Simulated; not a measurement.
CH4ClInO2 (`O[CH2][In]([OH])[Cl]`). Charge 0, multiplicity 1. In: def2 effective core potential.

```xyz
9

O     1.8005    0.9065    0.5133
C     0.5706    1.2492   -0.0535
In   -0.7338   -0.4817   -0.0179
O    -2.6060   -1.0580    0.1580
Cl    0.7177   -2.3487   -0.2620
H     2.1423    0.1108    0.0908
H     0.6511    1.5857   -1.0933
H     0.1357    2.0527    0.5391
H    -2.6780   -2.0166    0.1254
```

(1) What are the harmonic wavenumbers in cm⁻¹ at PBE0-D4/def2-TZVP (finite differences of forces, unscaled)? (An estimate is asked.)

(2) Is this a minimum?

(3) Give the ideal-gas thermochemistry at 298.15 K and 1 bar (rigid rotor, harmonic oscillator; point group C1, symmetry number 1).

(4) And at 400, 500, 600, 800 and 1000 K?

(5) Rotational constants (cm⁻¹)?

Answers

(1) The program gave: 49, 64, 117, 127, 253, 329, 342, 392, 510, 622, 729, 837, 1084, 1158, 1236, 1386, 1478, 3035, 3143, 3813, 3871.

(2) Yes, all 21 modes are real.

(3) Zero-point energy 147.0 kJ/mol; H(298) − E = 170.5 kJ/mol; entropy 386.6 J/(mol·K), of which translation 174.8, rotation 118.9, vibration 92.9; G(298) − E = 55.3 kJ/mol. Modes under 100 cm⁻¹ are hindered rotations or soft bends, so the harmonic entropy is rough.

(4) 
```json
{"T (K)": "400", "H − E (kJ/mol)": "182.7", "S (J/mol/K)": "421.6", "G − E (kJ/mol)": "14.1"}
{"T (K)": "500", "H − E (kJ/mol)": "195.9", "S (J/mol/K)": "451.0", "G − E (kJ/mol)": "-29.6"}
{"T (K)": "600", "H − E (kJ/mol)": "210.0", "S (J/mol/K)": "476.8", "G − E (kJ/mol)": "-76.0"}
{"T (K)": "800", "H − E (kJ/mol)": "240.5", "S (J/mol/K)": "520.5", "G − E (kJ/mol)": "-175.9"}
{"T (K)": "1000", "H − E (kJ/mol)": "273.1", "S (J/mol/K)": "556.9", "G − E (kJ/mol)": "-283.7"}
```

(5) 0.08516, 0.06559, 0.03797.

Wall-clock times of runs on this molecule (9 atoms): PBE0-D4/def2-TZVP relaxation, 86 s; PBE0-D4/def2-TZVP vibrational analysis, 2.4 min. They ran on 4 threads of Arm Neoverse V2. The hosts were shared with other jobs. The program was a development build.
